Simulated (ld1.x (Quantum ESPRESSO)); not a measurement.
Ag (Z = 47): TM pseudisation with LDA (PZ), scalar-relativistic reference atom.

Input for ld1.x (Quantum ESPRESSO) 7.5:

```
&input
   title='Ag', zed=47., rel=1, dft='PZ', iswitch=3,
   config='[Kr] 4d10 5s0.5 5p0',
   nld=3, rlderiv=2.20, eminld=-9.0, emaxld=5.0, deld=0.04
 /
 &inputp
   pseudotype=2, tm=.true., lloc=2,
   nlcc=.true., new_core_ps=.true.,
   file_pseudopw='Ag.UPF', file_wfcaegen='ae.wfc', file_wfcncgen='nc.wfc', file_beta='beta', file_chi='chi'
 /
3
4S  1  0   2.00   0.00  1.50  1.50  0.0
4P  2  1   6.00   0.00  0.95  0.95  0.0
4D  3  2  10.00   0.00  2.00  2.00  0.0
 &test
   configts(1)='4s2 4p6 4d10 5s0.5 5p0'
 /
```

Command:

```bash
ld1.x < Ag.in > Ag.out
```

Output (shortened: banner, matrices, multipoles, cross overlaps and the repeated all-electron block are left out):

```
Program LD1 v.7.5
     --------------------------- All-electron run ----------------------------

     Ag
     scalar relativistic calculation

     atomic number is 47.00
     dft =PZ   lsd =0 sic =0 latt =0  beta=0.20 tr2=1.0E-14
     Exchange-correlation= PZ
                           (   1   1   0   0   0   0   0)
     mesh =1237 r(mesh) =  99.46963 a.u. xmin = -7.00 dx = 0.01250
     1 Ry =  13.60569312 eV, c = 137.03599908

     n l     nl                  e(Ry)          e(Ha)          e(eV)
     1 0     1S 1( 2.00)     -1859.7335      -929.8667    -25302.9630
     2 0     2S 1( 2.00)      -274.1321      -137.0661     -3729.7573
     2 1     2P 1( 6.00)      -246.0813      -123.0406     -3348.1064
     3 0     3S 1( 2.00)       -50.4570       -25.2285      -686.5031
     3 1     3P 1( 6.00)       -41.2434       -20.6217      -561.1451
     4 0     4S 1( 2.00)        -7.2800        -3.6400       -99.0497
     4 1     4P 1( 6.00)        -4.6050        -2.3025       -62.6537
     3 2     3D 1(10.00)       -26.6670       -13.3335      -362.8226
     4 2     4D 1(10.00)        -0.8546        -0.4273       -11.6276
     5 0     5S 1( 0.50)        -0.5931        -0.2965        -8.0689
     5 1     5P 1( 0.00)        -0.2570        -0.1285        -3.4962

     final scf error:  3.1E-15 reached in  32 iterations

     Etot =  -10622.030652 Ry,   -5311.015326 Ha, -144520.089397 eV

     Ekin =   11032.264395 Ry,    5516.132198 Ha,  150101.603815 eV
     Encl =  -25671.859862 Ry,  -12835.929931 Ha, -349283.447184 eV
     Eh   =    4305.635966 Ry,    2152.817983 Ha,   58581.161659 eV
     Exc  =    -288.071152 Ry,    -144.035576 Ha,   -3919.407686 eV

     normalization and overlap integrals

     s(1S/1S) =  1.000000  <r> =   0.0311  <r2> =    0.0013  r(max) =   0.0202
     s(2S/2S) =  1.000000  <r> =   0.1351  <r2> =    0.0215  r(max) =   0.1136
     s(2P/2P) =  1.000000  <r> =   0.1177  <r2> =    0.0169  r(max) =   0.0907
     s(3S/3S) =  1.000000  <r> =   0.3692  <r2> =    0.1559  r(max) =   0.3328
     s(3P/3P) =  1.000000  <r> =   0.3681  <r2> =    0.1574  r(max) =   0.3246
     s(4S/4S) =  1.000000  <r> =   0.9114  <r2> =    0.9426  r(max) =   0.8186
     s(4P/4P) =  1.000000  <r> =   1.0006  <r2> =    1.1502  r(max) =   0.8714
     s(3D/3D) =  1.000000  <r> =   0.3460  <r2> =    0.1427  r(max) =   0.2725
     s(4D/4D) =  1.000000  <r> =   1.4060  <r2> =    2.4440  r(max) =   1.0381
     s(5S/5S) =  1.000000  <r> =   2.9250  <r2> =    9.8201  r(max) =   2.4287
     s(5P/5P) =  1.000000  <r> =   4.0614  <r2> =   19.2625  r(max) =   3.2377

     ------------------------ End of All-electron run ------------------------

     --------------------- Generating NC pseudopotential ---------------------

      Generating local pot.: lloc=2, matching radius rcloc =   2.0000

      Computing core charge for nlcc:

       r > 0.59 : true rho core
      Core charge pseudized with two Bessel functions
      Integrated core pseudo-charge :  17.73

      Wfc   4S  rcut= 1.492  Using Troullier-Martins method

      Wfc   4P  rcut= 0.951  Using Troullier-Martins method

     ------------------- End of pseudopotential generation -------------------

     Computing logarithmic derivative in   2.21139

       Warning: n=1, l=0 expected 0 nodes, found 1
       Setting wfc to zero for this iteration
       (This warning will only be printed once per wavefunction)

     Computing logarithmic derivative in   2.21139
     Computing the partial wave expansion
     R is outside the sphere for l=    0 j= 0.00
     R is outside the sphere for l=    1 j= 0.00
       no projector for channel:   2

     ---------------------- Testing the pseudopotential ----------------------

     Ag
     scalar relativistic calculation

     atomic number is 47.00   valence charge is 19.00
     dft =PZ   lsd =0 sic =0 latt =0  beta=0.20 tr2=1.0E-14
     mesh =1237 r(mesh) =  99.46963 xmin = -7.00 dx = 0.01250

     n l     nl             e AE (Ry)        e PS (Ry)    De AE-PS (Ry)
     1 0     4S   1( 2.00)       -7.28002       -7.28002       -0.00001
     2 1     4P   1( 6.00)       -4.60496       -4.60507        0.00011
     3 2     4D   1(10.00)       -0.85461       -0.85461        0.00000
     2 0     5S   1( 0.50)       -0.59305       -0.66217        0.06911  !
     3 1     5P   1( 0.00)       -0.25696       -0.25157       -0.00539  !

     eps = 2.0E-15  iter = 15

     Etot =  -10622.030652 Ry,   -5311.015326 Ha, -144520.089397 eV
     Etotps =  -373.935414 Ry,    -186.967707 Ha,   -5087.650497 eV

     Ekin =     103.513088 Ry,      51.756544 Ha,    1408.367306 eV
     Encl =    -628.286555 Ry,    -314.143277 Ha,   -8548.274058 eV
     Ehrt =     249.617789 Ry,     124.808895 Ha,    3396.223036 eV
     Ecxc =    -112.535700 Ry,     -56.267850 Ha,   -1531.126194 eV
     (Ecc =     -80.462145 Ry,     -40.231072 Ha,   -1094.743247 eV)
     Epseu=      13.755963 Ry,       6.877982 Ha,     187.159414 eV

     ---------------------- End of pseudopotential test ----------------------
```

The potential misses its own reference levels by up to 0.9 eV. ld1.x takes every shell without a wave as core, so the model core holds the 5s electrons as well and exchange and correlation see them twice. This cancels in the reference configuration, but the file is broken for other ones, and its errors say nothing about a proper core correction.

Generation and configuration tests took about 2 s on one core of a shared server CPU.
